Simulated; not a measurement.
`N=C[Si](N)(O)F` + `C[O][Zn][CH3]` → `CO[Si](N)(O)F` + `[CH3][Zn][CH]=N`  (redistribution)

Computed with an electronic-structure code on PBE0-D4/def2-TZVP structures; ΔE is electronic, products minus reactants. CCSD(T)/CBS adds triple-zeta CCSD(T) − MP2 to the extrapolated MP2 energy (def2 sets, frozen cores). DFT in def2-TZVPP. B3LYP here is the variant with VWN-RPA as its local correlation; programs differ in this. Scalar relativity is left out up to krypton. One conformer a species, not always the lowest.

`N=C[Si](N)(O)F`:

Z-matrix (Å, degrees):
```
Si
C 1 1.885
O 1 1.622 2 103.9
N 1 1.687 2 116.7 3 122.2
F 1 1.596 2 105.4 3 -120.5
N 2 1.273 1 115.4 3 1.9
H 2 1.099 1 122.8 3 -178.0
H 3 0.968 1 110.4 2 -7.2
H 4 1.005 1 123.1 2 100.9
H 4 1.005 1 122.0 2 -94.3
H 6 1.021 2 112.7 1 179.9
```

`C[O][Zn][CH3]`:

Cartesian coordinates in Å:
```
C 1.099 1.651 1.168
O 0.012 0.778 1.178
Zn -0.473 -0.415 -0.045
C -1.120 -1.739 -1.276
H 2.066 1.128 1.156
H 1.075 2.266 2.076
H 1.087 2.340 0.310
H -0.676 -1.594 -2.263
H -2.205 -1.673 -1.374
H -0.865 -2.743 -0.930
```

`CO[Si](N)(O)F`:

Z-matrix (Å, degrees):
```
C
O 1 1.412
H 1 1.091 2 108.0
H 1 1.094 2 111.3 3 -119.5
H 1 1.094 2 111.0 3 119.0
Si 2 1.619 1 125.2 3 171.1
O 6 1.630 2 106.2 1 -47.9
N 6 1.690 2 113.5 1 -172.1
F 6 1.595 2 109.5 1 70.6
H 7 0.958 6 117.0 2 -179.8
H 8 1.007 6 119.6 2 -86.7
H 8 1.006 6 120.5 2 58.8
```

`[CH3][Zn][CH]=N`:

```xyz
9

C    -0.861   -1.798   -0.189
Zn    0.047   -0.133    0.215
C     0.950    1.581    0.564
N     1.008    2.591   -0.211
H    -0.146   -2.618   -0.288
H    -1.421   -1.724   -1.125
H    -1.566   -2.059    0.605
H     1.475    1.733    1.518
H     0.514    2.428   -1.090
```

```csv
level,ΔE (kJ/mol),difference from CCSD(T)/CBS
PBE0-D4,-49.3,0.1
ωB97X-V,-49.4,0.0
B2PLYP,-50.8,-1.4
PBE,-44.1,5.3
B3LYP,-51.1,-1.7
HF/def2-TZVPP,-61.4,-12.0
CCSD/def2-TZVPP,-54.4,-5.0
MP2/def2-QZVPP,-49.0,0.4
HF/CBS(def2),-59.7,-10.3
CCSD/CBS(def2),-50.6,-1.2
CCSD(T)/CBS,-49.4,0
```

Largest T1 diagnostic among the species: 0.015.

In def2-TZVPP, CCSD(T) changes the Hartree–Fock value by +8.3 kJ/mol (the triples alone add +1.2 kJ/mol) and MP2 changes it by +9.8 kJ/mol. From PBE to PBE0 (25 % exact exchange), in def2-TZVPP and without D4, ΔE moves by −5.2 kJ/mol.

CCSD(T)/CBS has its own doubt, a few kJ/mol, so smaller differences from it don't rank the levels.

Wall times of runs on species here (9 to 12 atoms): PBE0-D4/def2-TZVPP single point (4 runs), 2.1 to 9 s each on 2 to 4 threads; wB97X-V/def2-TZVPP single point (4 runs), 5.5 to 12 s each on 2 to 4 threads; MP2/def2-QZVPP single point (2 runs), 27 s each on 4 threads; PBE0-D4/def2-TZVP relaxation (4 runs), 21 to 58 s each on 2 to 4 threads, plus one NVIDIA H100 GPU for one of the runs; PBE0-D4/def2-TZVP vibrational analysis (3 runs), 92 s to 3.7 min each on 2 to 4 threads, plus one NVIDIA H100 GPU for one of the runs; CCSD(T)/def2-TZVPP single point (2 runs), 3.7 to 5.2 min each on 4 threads. They ran on various AMD EPYC, Arm Neoverse and Intel Xeon processors. The hosts and some GPUs were shared with other jobs. The program was a development build.
